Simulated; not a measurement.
Someone proposes this structure and relaxes it. B2(CH3)4, start arrangement: three ligands on one centre, atom B1.

```xyz
18

B     -0.3621     0.0000    -0.2477
B     -0.3621     0.0000     1.4323
C      1.1414     0.0000    -0.7950
H      1.8347     0.0000     0.0461
H      1.3076    -0.8898    -1.4022
H      1.3076     0.8898    -1.4022
C     -1.1138     1.3021    -0.7950
H     -0.6801     1.5982    -1.7501
H     -2.1726     1.0811    -0.9302
H     -1.0017     2.1153    -0.0779
C     -1.1138    -1.3021    -0.7950
H     -0.6801    -1.5982    -1.7501
H     -1.0017    -2.1153    -0.0779
H     -2.1726    -1.0811    -0.9302
C      1.0299     0.0000     2.2323
H      0.8345     0.0000     3.3050
H      1.6024    -0.8929     1.9688
H      1.6024     0.8929     1.9688
```
Charge 0, spin multiplicity 1.

**Question.** What does the optimisation end at, by PBE-D3(BJ)/def2-TZVP, restricted?

**Answer.** After 37 energy evaluations the energy has fallen by 76.7 kcal/mol and the atoms rearrange to a network that is three-dimensional, 17 bonds (2 B with 3 neighbours, 4 C with 4 neighbours). Against the start: No longer counted as bonds: B1–C3 (1.60 → 2.82 Å). Newly counted as bonds: B2–C3 (2.69 → 1.58 Å). The end point (Cs): saddle of order 2, 93i, 48i cm⁻¹. The lowest imaginary mode moves mainly H18, H17, H6, H5, H16. The symmetry of the start probably held the run here.
Pushed off the saddle, the structure relaxes by a further 0.32 kcal/mol and now the bonds are those of the previous point: three-dimensional, 17 bonds (2 B with 3 neighbours, 4 C with 4 neighbours) (now against before: another conformation, B–B–C–H torsions 23/25/28/33/83/88° against 0/29/57/87°). The end point (C1): probably a shallow saddle point (32i cm⁻¹; another run reaches a lower structure with the same bonds).

Final geometry:
```xyz
18

B     -0.7028    -0.0185    -0.4646
B      0.7333     0.0244     0.3879
C      2.1133     0.0673    -0.3788
H      2.9495    -0.3696     0.1908
H      2.1136    -0.3422    -1.3994
H      2.3510     1.1452    -0.4819
C     -1.4192     1.3153    -0.9154
H     -2.0142     1.2087    -1.8365
H     -2.1464     1.5485    -0.1118
H     -0.7726     2.2005    -1.0013
C     -1.4228    -1.3955    -0.7524
H     -2.1416    -1.3706    -1.5864
H     -0.7431    -2.2505    -0.8870
H     -2.0059    -1.6303     0.1603
C      0.7664     0.0203     1.9659
H     -0.1118     0.4573     2.4630
H      0.7691    -1.0519     2.2487
H      1.6841     0.4498     2.3989
```

Another start of this set ends 0.34 kcal/mol lower at this level (three-dimensional, 17 bonds (2 B with 3 neighbours, 4 C with 4 neighbours); that end against this one: another conformation or arrangement; D2). Bonds are judged by distance (1.2 times the sum of covalent radii, 1.32 for bridging hydrogen, 1.5 where pieces are held stiffly; atoms across a flat four-ring of two O, N, S or halogen bridges, and doubly bridged s-block atoms, are not joined).
